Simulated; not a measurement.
Values are calculated unless marked as measured or tabulated.
Question: Neutral berkelium, 97 electrons, occupied as [Rn] 5f9 7s2. Code: a radial shooting solver on a logarithmic mesh with Libxc functionals. Model: Dirac Kohn-Sham, PBEsol, spin-unpolarised, spherical densities, finite nucleus; open shells fill j = l - 1/2 first; Fermi nuclear charge, rms radius 5.82 fm (estimated from 0.836 A^(1/3) + 0.57 fm). Some entries of the table are withheld. Estimate them.

| orbital | occ. | eigenvalue (hartree) | <r^2> (bohr^2) |
|---|---|---|---|
| 1s1/2 | 2 | -4838.314 | 0.0002250 |
| 2s1/2 | 2 | -922.2683 | 0.003283 |
| 2p1/2 | 2 | -892.2372 | 0.002230 |
| 2p3/2 | 4 | -708.7283 | 0.003388 |
| 3s1/2 | 2 | -236.6721 | 0.02128 |
| 3p1/2 | 2 | -222.6827 | 0.01898 |
| 3p3/2 | 4 | -179.8181 | 0.02504 |
| 3d3/2 | 4 | -157.5903 | 0.01865 |
| 3d5/2 | 6 | -149.1637 | 0.02025 |
| 4s1/2 | 2 | -62.06879 | 0.09758 |
| 4p1/2 | 2 | -55.60523 | 0.09655 |
| 4p3/2 | 4 | -44.12994 | 0.1229 |
| 4d3/2 | 4 | -33.84149 | (1) |
| 4d5/2 | 6 | -31.77119 | (2) |
| 4f5/2 | 6 | -18.21487 | 0.1186 |
| 4f7/2 | 8 | -17.65157 | 0.1224 |
| 5s1/2 | 2 | -14.04841 | (3) |
| 5p1/2 | 2 | -11.42635 | 0.4345 |
| 5p3/2 | 4 | -8.53493 | 0.5540 |
| 5d3/2 | 4 | -4.68249 | 0.6815 |
| 5d5/2 | 6 | -4.25248 | 0.7319 |
| 6s1/2 | 2 | -1.97999 | 1.991 |
| 6p1/2 | 2 | -1.21336 | 2.514 |
| 6p3/2 | 4 | -0.76947 | 3.555 |
| 5f5/2 | 6 | (4) | 1.932 |
| 7s1/2 | 2 | -0.14582 | 17.94 |
| 5f7/2 | 3 | (5) | 2.169 |

Answer: 
(1) 4d3/2 <r^2> (bohr^2): 0.1205
(2) 4d5/2 <r^2> (bohr^2): 0.1287
(3) 5s1/2 <r^2> (bohr^2): 0.4054
(4) 5f5/2 eigenvalue (hartree): -0.15059
(5) 5f7/2 eigenvalue (hartree): -0.09761

Timing: the calculation behind this took 0.24 s on one thread (processor not recorded).
